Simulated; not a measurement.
Reaction (ligand exchange at the Si–O bond): `C[SiH2]O[SiH2]F` + `NCF` → `C[SiH2]NCF` + `O[SiH2]F`

Computed with an electronic-structure code on PBE0-D4/def2-TZVP structures; ΔE is electronic, products minus reactants. CCSD(T)/CBS is the MP2 limit (def2-TZVPP, def2-QZVPP) plus CCSD(T) − MP2 in def2-TZVPP, frozen cores. DFT in def2-TZVPP. One conformer a species, not always the lowest.

| species | r2SCAN energy (Eh) |
| --- | --- |
| `C[SiH2]O[SiH2]F` | -796.49765 |
| `NCF` | -195.09304 |
| `C[SiH2]NCF` | -525.10396 |
| `O[SiH2]F` | -466.46091 |

Question: Work out ΔE.

Answer: ΔE = (-525.10396) + (-466.46091) − (-796.49765) − (-195.09304) = 0.02582 Eh = +67.8 kJ/mol. CCSD(T)/CBS gives +67.4 kJ/mol.

Largest T1 diagnostic among the species: 0.011.

In def2-TZVPP, CCSD(T) changes the Hartree–Fock value by −16.7 kJ/mol (the triples alone add −2.4 kJ/mol) and MP2 changes it by −17.9 kJ/mol. From PBE to PBE0 (25 % exact exchange), in def2-TZVPP and without D4, ΔE moves by +3.4 kJ/mol.

Wall times of runs on species here: CCSD(T)/def2-TZVPP single point (4 runs), 13 s to 6.1 min each. They ran on 2 to 4 threads of various Arm Neoverse processors (where recorded). Some shared hosts; development build.
